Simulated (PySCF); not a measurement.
In(F)(Cl)2(SH2) (Cl2FH2InS), SMILES S.[F][In]([Cl])[Cl] (of its parts, which are bonded in the computed structure), neutral, multiplicity 1.

Coordinates come from a B3LYP-D3(BJ)/def2-SVP optimisation. The structure was generated by enumeration; whether it is a known compound was not checked. The def2 effective core potentials stand for the cores of In; spin–orbit coupling is left out.

Level of theory: PySCF with PBE/def2-TZVP.

Gas-phase values at a fixed geometry.

```yaml
total_energy: -1609.36757 hartree
highest_occupied_level: -7.62 eV
lowest_empty_level: -3.34 eV
orbital_gap: 4.28 eV
dipole_moment: 3.81 D
quadrupole, principal values (traceless, Buckingham form, about the centre of nuclear charge): -7.13, -6.08, 13.20 D·Å
mean_static_polarisability: 83.8 bohr³ (12.42 Å³)
polarisability_principal_values: 66.5, 88.4, 96.5 bohr³
```
